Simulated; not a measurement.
CH7ClOSi, closed shell: a relaxation.

in.yaml

```yaml
crystal:
  periodic: [false, false, false]
  atoms:
    - {symbol: Si, position_ang: [-0.779723, 1.024853, -0.187790]}
    - {symbol: Cl, position_ang: [1.369110, 1.348329, -1.829970]}
    - {symbol: H, position_ang: [-1.409340, 0.663029, -1.479633]}
    - {symbol: H, position_ang: [-1.696381, 0.533785, 0.875298]}
    - {symbol: H, position_ang: [-0.508158, 2.455018, 0.092903]}
    - {symbol: H, position_ang: [1.221147, 0.337007, -0.668994]}
    - {symbol: O, position_ang: [0.520506, 0.014239, 0.244419]}
    - {symbol: C, position_ang: [0.352556, -1.347824, 0.655468]}
    - {symbol: H, position_ang: [0.246964, -2.000943, -0.217564]}
    - {symbol: H, position_ang: [1.229179, -1.633412, 1.238485]}
    - {symbol: H, position_ang: [-0.545860, -1.394181, 1.277478]}
basis:
  gaussian: {orbitals: def2-TZVP}
hamiltonian: {xc: pbe0, dispersion: d4}
relax: {f_tol: 0.005, max_steps: 200}
```

Run by:

```bash
dft run in.yaml --threads 4 --pin off --events-out ev --progress --plain --max-ram 9574MiB
```

Output of the program:

```
Functional definition: PBE0
  name "PBE0"
  cite "Adamo & Barone, J. Chem. Phys. 110, 6158 (1999) doi:10.1063/1.478522"
  cite "Perdew, Burke & Ernzerhof, Phys. Rev. Lett. 77, 3865 (1996) doi:10.1103/PhysRevLett.77.3865"
  parent pbe
  parameter a = 0.25
  parameter kappa = 0.804
  parameter beta = 0.06672455060314922
  exchange = (1 - a)*pbe_x(kappa = kappa, mu = beta*pi^2/3) + a*exact_x
  correlation = pbe_c(beta = beta)
1175 factors; their error is unknown
mean field evaluation 1: about -23585.9590 eV, gradient 4.3e1 eV
mean field evaluation 2: about -23583.6771 eV, gradient 5.6e1 eV
mean field evaluation 4: about -23589.3431 eV, gradient 2.3e0 eV
mean field evaluation 8: about -23589.3576 eV, gradient 2.0e-2 eV
mean field evaluation 16: about -23589.4260 eV, gradient 2.8e-5 eV
mean field -23589.42599698 eV, -866.8954159019 hartree, gradient 2.8e-5 eV, S^2 0.000000; 0 other end points of the search recorded, 0 dependent functions left out
the calculation of the forces begins
reference -23589.42602865 eV, -866.8954170658 hartree; 26, 26 occupied and 152, 152 virtual orbitals, 1175 factors
relax step   1: F+E_penalty+E_count = -23589.61231717 eV  Δ(F+E_penalty+E_count) = +0.000e0 eV  max|allowed force component| = 8.809e-1 eV/Å  Δτ_max = 0.0000 Å  (26 SCF iters, accepted)
relax step   2: F+E_penalty+E_count = -23589.71206533 eV  Δ(F+E_penalty+E_count) = -9.975e-2 eV  max|allowed force component| = 6.165e-1 eV/Å  Δτ_max = 0.1247 Å  (29 SCF iters, accepted)
relax step   3: F+E_penalty+E_count = -23589.82010971 eV  Δ(F+E_penalty+E_count) = -1.080e-1 eV  max|allowed force component| = 9.302e-1 eV/Å  Δτ_max = 0.1922 Å  (30 SCF iters, accepted)
relax step   4: F+E_penalty+E_count = -23589.94698666 eV  Δ(F+E_penalty+E_count) = -1.269e-1 eV  max|allowed force component| = 1.196e0 eV/Å  Δτ_max = 0.1944 Å  (29 SCF iters, accepted)
relax step   5: F+E_penalty+E_count = -23590.12021241 eV  Δ(F+E_penalty+E_count) = -1.732e-1 eV  max|allowed force component| = 1.305e0 eV/Å  Δτ_max = 0.1956 Å  (37 SCF iters, accepted)
relax step   6: F+E_penalty+E_count = -23590.15498840 eV  Δ(F+E_penalty+E_count) = -3.478e-2 eV  max|allowed force component| = 1.433e0 eV/Å  Δτ_max = 0.1954 Å  (30 SCF iters, accepted)
relax step   7: F+E_penalty+E_count = -23590.20965086 eV  Δ(F+E_penalty+E_count) = -5.466e-2 eV  max|allowed force component| = 5.108e-1 eV/Å  Δτ_max = 0.2000 Å  (30 SCF iters, accepted)
relax step   8: F+E_penalty+E_count = -23590.15613019 eV  Δ(F+E_penalty+E_count) = +5.352e-2 eV  max|allowed force component| = 1.106e0 eV/Å  Δτ_max = 0.1298 Å  (30 SCF iters, rejected (line search))
relax step   9: F+E_penalty+E_count = -23590.22306331 eV  Δ(F+E_penalty+E_count) = -1.341e-2 eV  max|allowed force component| = 3.255e-1 eV/Å  Δτ_max = 0.0649 Å  (31 SCF iters, accepted)
relax step  10: F+E_penalty+E_count = -23590.23490096 eV  Δ(F+E_penalty+E_count) = -1.184e-2 eV  max|allowed force component| = 5.873e-2 eV/Å  Δτ_max = 0.0968 Å  (30 SCF iters, accepted)
relax step  11: F+E_penalty+E_count = -23590.23850280 eV  Δ(F+E_penalty+E_count) = -3.602e-3 eV  max|allowed force component| = 7.299e-2 eV/Å  Δτ_max = 0.0792 Å  (29 SCF iters, accepted)
relax step  12: F+E_penalty+E_count = -23590.24566746 eV  Δ(F+E_penalty+E_count) = -7.165e-3 eV  max|allowed force component| = 1.269e-1 eV/Å  Δτ_max = 0.1943 Å  (29 SCF iters, accepted)
relax step  13: F+E_penalty+E_count = -23590.24763276 eV  Δ(F+E_penalty+E_count) = -1.965e-3 eV  max|allowed force component| = 2.296e-1 eV/Å  Δτ_max = 0.1339 Å  (28 SCF iters, accepted)
relax step  14: F+E_penalty+E_count = -23590.25127409 eV  Δ(F+E_penalty+E_count) = -3.641e-3 eV  max|allowed force component| = 1.308e-1 eV/Å  Δτ_max = 0.0520 Å  (29 SCF iters, accepted)
relax step  15: F+E_penalty+E_count = -23590.25544196 eV  Δ(F+E_penalty+E_count) = -4.168e-3 eV  max|allowed force component| = 6.755e-2 eV/Å  Δτ_max = 0.1296 Å  (30 SCF iters, accepted)
relax step  16: F+E_penalty+E_count = -23590.25632586 eV  Δ(F+E_penalty+E_count) = -8.839e-4 eV  max|allowed force component| = 1.578e-1 eV/Å  Δτ_max = 0.1825 Å  (28 SCF iters, accepted)
relax step  17: F+E_penalty+E_count = -23590.25966960 eV  Δ(F+E_penalty+E_count) = -3.344e-3 eV  max|allowed force component| = 6.516e-2 eV/Å  Δτ_max = 0.0206 Å  (32 SCF iters, accepted)
relax step  18: F+E_penalty+E_count = -23590.26200713 eV  Δ(F+E_penalty+E_count) = -2.338e-3 eV  max|allowed force component| = 3.333e-2 eV/Å  Δτ_max = 0.0629 Å  (30 SCF iters, accepted)
relax step  19: F+E_penalty+E_count = -23590.26340873 eV  Δ(F+E_penalty+E_count) = -1.402e-3 eV  max|allowed force component| = 1.117e-1 eV/Å  Δτ_max = 0.0991 Å  (30 SCF iters, accepted)
relax step  20: F+E_penalty+E_count = -23590.26440881 eV  Δ(F+E_penalty+E_count) = -1.000e-3 eV  max|allowed force component| = 9.819e-2 eV/Å  Δτ_max = 0.0509 Å  (30 SCF iters, accepted)
relax step  21: F+E_penalty+E_count = -23590.26564911 eV  Δ(F+E_penalty+E_count) = -1.240e-3 eV  max|allowed force component| = 6.994e-2 eV/Å  Δτ_max = 0.0781 Å  (30 SCF iters, accepted)
relax step  22: F+E_penalty+E_count = -23590.26633708 eV  Δ(F+E_penalty+E_count) = -6.880e-4 eV  max|allowed force component| = 5.978e-2 eV/Å  Δτ_max = 0.0614 Å  (30 SCF iters, accepted)
relax step  23: F+E_penalty+E_count = -23590.26689182 eV  Δ(F+E_penalty+E_count) = -5.547e-4 eV  max|allowed force component| = 5.346e-2 eV/Å  Δτ_max = 0.0556 Å  (30 SCF iters, accepted)
relax step  24: F+E_penalty+E_count = -23590.26723074 eV  Δ(F+E_penalty+E_count) = -3.389e-4 eV  max|allowed force component| = 5.163e-2 eV/Å  Δτ_max = 0.0531 Å  (30 SCF iters, accepted)
relax step  25: F+E_penalty+E_count = -23590.26148122 eV  Δ(F+E_penalty+E_count) = +5.750e-3 eV  max|allowed force component| = 3.839e-1 eV/Å  Δτ_max = 0.0275 Å  (31 SCF iters, rejected (line search))
relax step  26: F+E_penalty+E_count = -23590.26746257 eV  Δ(F+E_penalty+E_count) = -2.318e-4 eV  max|allowed force component| = 4.815e-3 eV/Å  Δτ_max = 0.0137 Å  (32 SCF iters, accepted)
relax step  27: F+E_penalty+E_count = -23590.26758903 eV  Δ(F+E_penalty+E_count) = -1.265e-4 eV  max|allowed force component| = 7.724e-3 eV/Å  Δτ_max = 0.0401 Å  (29 SCF iters, accepted)
relax step  28: F+E_penalty+E_count = -23590.26764154 eV  Δ(F+E_penalty+E_count) = -5.251e-5 eV  max|allowed force component| = 1.430e-2 eV/Å  Δτ_max = 0.0498 Å  (30 SCF iters, accepted)
relax step  29: F+E_penalty+E_count = -23590.26766943 eV  Δ(F+E_penalty+E_count) = -2.789e-5 eV  max|allowed force component| = 7.111e-3 eV/Å  Δτ_max = 0.0030 Å  (22 SCF iters, accepted)
relax step  30: F+E_penalty+E_count = -23590.26768407 eV  Δ(F+E_penalty+E_count) = -1.464e-5 eV  max|allowed force component| = 4.406e-3 eV/Å  Δτ_max = 0.0063 Å  (32 SCF iters, accepted)
relax step  31: F+E_penalty+E_count = -23590.26768914 eV  Δ(F+E_penalty+E_count) = -5.074e-6 eV  max|allowed force component| = 2.650e-3 eV/Å  Δτ_max = 0.0095 Å  (32 SCF iters, accepted)
relax step  32: F+E_penalty+E_count = -23590.26769119 eV  Δ(F+E_penalty+E_count) = -2.048e-6 eV  max|allowed force component| = 1.065e-3 eV/Å  Δτ_max = 0.0051 Å  (31 SCF iters, accepted)
Total energy: -23590.26772554 eV, -866.9263488559 hartree
Atom 0 at    -1.229887     0.927479     0.002795 Å, force     0.001065    -0.000337     0.000403 eV/Å
Atom 1 at     2.948717     0.969429    -1.046297 Å, force     0.000244     0.000113    -0.000154 eV/Å
Atom 2 at    -2.263253     0.258256    -0.830625 Å, force    -0.000558    -0.000051    -0.000679 eV/Å
Atom 3 at    -1.713235     0.988586     1.407390 Å, force    -0.000213    -0.000023     0.000922 eV/Å
Atom 4 at    -0.914653     2.276039    -0.514390 Å, force     0.000184     0.000350    -0.000311 eV/Å
Atom 5 at     1.741282     0.670555    -0.647943 Å, force     0.000014    -0.000115     0.000065 eV/Å
Atom 6 at     0.190202     0.077096    -0.069264 Å, force    -0.001027     0.000293    -0.000723 eV/Å
Atom 7 at     0.282446    -1.274900     0.345174 Å, force     0.000500    -0.000126     0.000286 eV/Å
Atom 8 at    -0.384800    -1.911133    -0.244457 Å, force    -0.000096    -0.000297    -0.000288 eV/Å
Atom 9 at     1.310444    -1.604977     0.191922 Å, force     0.000218     0.000272     0.000140 eV/Å
Atom 10 at     0.032737    -1.376530     1.405795 Å, force    -0.000330    -0.000078     0.000340 eV/Å
Dipole moment:    -0.588241    -0.324241     0.250913 e Å

[the SCF lines of later steps are left out]
```

The lines “mean field evaluation” count trial sets of orbitals through the whole run, from several starts and some on an approximate energy, so they need not fall steadily or lie above the final value.

Hardware: 4 CPU threads of an Arm Neoverse V2, shared host. Wall time about 76 s.
